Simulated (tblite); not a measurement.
Species: C₇H₁₅NSi.
Cartesian coordinates in Å at the GFN2-xTB level; atoms count from 1:
```
atom  x, y, z in Å
C1    -0.9451   -1.8357   -2.0222
C2    -0.4831   -1.3050   -1.0521
C3     0.0204   -0.5976    0.1125
C4    -0.0042   -1.5631    1.3063
Si5    1.8681   -0.0947   -0.1919
C6     2.3657    1.1595    1.1385
N7    -0.7727    0.6098    0.4103
C8    -0.8296    1.5277   -0.7086
C9    -2.1149    0.3311    0.8873
H10   -1.3243   -2.3254   -2.8697
H11   -0.9794   -2.0333    1.4197
H12    0.7256   -2.3553    1.1549
H13    0.2416   -1.0289    2.2209
H14    2.6759   -1.3192   -0.0917
H15    2.0699    0.4315   -1.5489
H16    3.3240    1.6111    0.9036
H17    2.4583    0.6825    2.1096
H18    1.6303    1.9526    1.2311
H19    0.1762    1.8082   -1.0145
H20   -1.3532    2.4302   -0.3912
H21   -1.3530    1.1091   -1.5813
H22   -2.6996   -0.2825    0.1853
H23   -2.6338    1.2790    1.0288
H24   -2.0750   -0.1717    1.8509
```

Level: GFN2-xTB in tblite, geometry and Hessian alike; calculated harmonic values, unscaled, isolated species. The method is semi-empirical: single wavenumbers can be off by several per cent or more. Modes of hydrogen on silicon can be 10 to 20 % off. One conformer, not necessarily the lowest.

Harmonic wavenumbers (cm⁻¹): 48.9, 76.3, 84.7, 100.7, 123.2, 155.7, 188.5, 196.0, 242.3, 254.2, 279.3, 330.8, 372.6, 388.2, 404.9, 449.5, 480.5, 521.9, 582.5, 598.1, 660.8, 674.3, 677.7, 764.9, 818.3, 826.0, 847.4, 858.8, 903.2, 1003.5, 1037.9, 1070.0, 1105.1, 1111.5, 1130.3, 1165.2, 1230.3, 1247.6, 1367.2, 1400.0, 1410.7, 1427.5, 1475.7, 1482.4, 1486.8, 1487.6, 1494.6, 1499.1, 1501.8, 1528.8, 2196.8, 2220.1, 2263.7, 2859.7, 2867.6, 2994.6, 3006.2, 3013.7, 3024.2, 3032.0, 3033.3, 3035.1, 3041.5, 3048.0, 3051.7, 3382.6.

A = 1631, B = 1144, C = 975.3 MHz; mass 141.097 u (most abundant isotopes); point group C1, symmetry number 1.

Task: What is the zero-point energy?

Result: Half the sum of the wavenumbers: 43322 cm⁻¹ = 518.25 kJ/mol.

Task: Entropy at 350 K, 1 bar (ideal gas, RRHO, classical rotation)?

Result: Translation 173.92, rotation 125.67, vibration 203.27: S = 502.9 J/(mol K).

Task: And Cp and H(350 K) − H(0)?

Result: Cp = 236.33 J/(mol K), of which vibrations give 203.07 (their classical limit is 66 R = 548.8); H(350 K) − H(0) = 49.01 kJ/mol without the zero-point energy, 37.37 from vibrations.

Task: Blend soft modes into free rotors: weight 1/[1 + (100 cm⁻¹/ν̃)⁴] for the oscillator and the rest for a rotor with moment μB/(μ + B), μ = h/(8π²ν), B = 10⁻⁴⁴ kg m². What vibrational entropy results?

Result: 189.37 J/(mol K) in place of 203.27, which changes −T·S at 350 K by +4.86 kJ/mol.

Task: Which modes carry the vibrational entropy at 350 K?

Result: 48.9 cm⁻¹: 21.67; 76.3 cm⁻¹: 17.99; 84.7 cm⁻¹: 17.13; 100.7 cm⁻¹: 15.71; 123.2 cm⁻¹: 14.06; 155.7 cm⁻¹: 12.16 J/(mol K); the other 60 give 104.55 together.

Task: How do the functions run with temperature in this model?

Result: 
```tsv
T (K)	S (J/(mol K))	Cp (J/(mol K))	H − H(0) (kJ/mol)	G − H(0) (kJ/mol)	ln q(vib)
50	251.1	63.6	2.22	-10.33	0.60
100	306.5	99.3	6.33	-24.33	2.23
298.15	467.1	210.5	37.42	-101.84	9.69
373.15	518.3	247.3	54.61	-138.81	12.45
500	598.5	301.1	89.51	-209.73	16.99
750	736.3	379.0	175.17	-377.08	25.39
1000	853.1	432.3	276.99	-576.15	33.06
```

q(vib) and H(0) count from the zero-point level.

Hindered rotation and anharmonicity are outside this model. Other conformers, if any are populated, would add a mixing term that is left out. The structure is chiral; the term R ln 2 for an equal mix with its mirror image is left out.

The run took 2.1 s on Arm Neoverse N1, one thread, no GPU (shared host). The figure is for the frequency step alone.
